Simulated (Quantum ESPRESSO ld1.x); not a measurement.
The numbers below are computed, except where a source is named.
Md37+, configuration [Kr] 4d10 4f14 5s2 5p2. Level of theory: Dirac Kohn-Sham, relativistic LDA (MacDonald-Vosko exchange, VWN5 correlation), spin-unpolarised, spherical densities, point nucleus; open shells fill j = l - 1/2 first (ld1.x of Quantum ESPRESSO 7.5). Some entries of the table are withheld. Estimate them.

orbital  occ.  eigenvalue (eV)  r(max) (bohr)
1s1/2       2      -146263.052       0.006788
2s1/2       2       -29352.696        0.04195
2p1/2       2       -28412.196        0.02909
2p3/2       4       -22346.563        0.03923
3s1/2       2        -8516.514            (1)
3p1/2       2        -8095.236         0.1095
3p3/2       4        -6655.478         0.1294
3d3/2       4        -6026.121        0.09853
3d5/2       6        -5749.534         0.1036
4s1/2       2        -3124.297         0.2625
4p1/2       2              (2)         0.2575
4p3/2       4              (3)         0.2943
4d3/2       4        -2228.943            (4)
4d5/2       6        -2156.188            (5)
4f5/2       6        -1764.002         0.2388
4f7/2       8        -1742.947         0.2430
5s1/2       2        -1522.634         0.5136
5p1/2       2        -1436.168         0.5196
5p3/2       0        -1300.935         0.5779

Answer. 
(1) 3s1/2 r(max) (bohr): 0.1190
(2) 4p1/2 eigenvalue (eV): -2929.855
(3) 4p3/2 eigenvalue (eV): -2526.740
(4) 4d3/2 r(max) (bohr): 0.2797
(5) 4d5/2 r(max) (bohr): 0.2897

Timing: the calculation behind this took 0.82 s of wall time on one thread of Intel Xeon at 2.6 GHz. The host was shared with other jobs.
